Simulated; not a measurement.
C3H5F3O can be A, `COCC(F)(F)F`, or B, `COC(F)C(F)F`.

Program: an electronic-structure code. Geometries: PBE0-D4/def2-TZVP. ΔE: electronic, gas phase. CCSD(T)/CBS is the MP2 limit (def2-TZVPP, def2-QZVPP) plus CCSD(T) − MP2 in def2-TZVPP, frozen cores. Functionals use def2-TZVPP. One conformer a species, not always the lowest.

Q: Which isomer does CCSD(T)/CBS put lower? Give the gap. (An estimate is asked.)

A: Computed: A, by 6.2 kcal/mol.

Q: Give E(B) − E(A) in kcal/mol with CCSD(T)/def2-SVP, B2PLYP, MP2/def2-TZVPP, CCSD(T)/def2-TZVPP, LDA (SPW92), PBE-D4, BLYP-D4. (Best estimate.)

A: The calculation gave: CCSD(T)/def2-SVP 8.5, B2PLYP 5.9, MP2/def2-TZVPP 6.8, CCSD(T)/def2-TZVPP 6.5, LDA (SPW92) 7.5, PBE-D4 6.2, BLYP-D4 5.2. None reverses the order clearly.

Q: Does the order hold for the free energy at 298.15 K (harmonic terms from PBE0-D4)? (Best estimate.)

A: the program gave: Yes: G(B) − G(A) = +6.5 kcal/mol, for one conformer each. Modes under 60 cm⁻¹, often nearly free rotors, make the harmonic entropy too high.

Largest T1 diagnostic: 0.012.

Leaving LDA and LC-ωPBE aside and taking each functional with its dispersion term where it has one, the values, not all of them listed here, spread over 2.1 kcal/mol, from BLYP-D4 to B97M-V. LDA lies +1.6 kcal/mol from PBE without D4. At CCSD(T), def2-SVP lies +2.4 kcal/mol from the extrapolated value and def2-TZVPP +0.3 kcal/mol.

Wall times of runs on species here (12 atoms): BLYP-D4/def2-TZVPP single point (2 runs), 1.4 to 2.3 s each; PBE0-D4/def2-TZVPP single point (2 runs), 2.2 to 3 s each; MP2/def2-QZVPP single point (2 runs), 19 to 29 s each; CCSD(T)/def2-TZVPP single point (2 runs), 5.7 to 8.4 min each. They ran on 4 to 8 threads of Arm Neoverse V2. The hosts were shared with other jobs. The program was a development build.
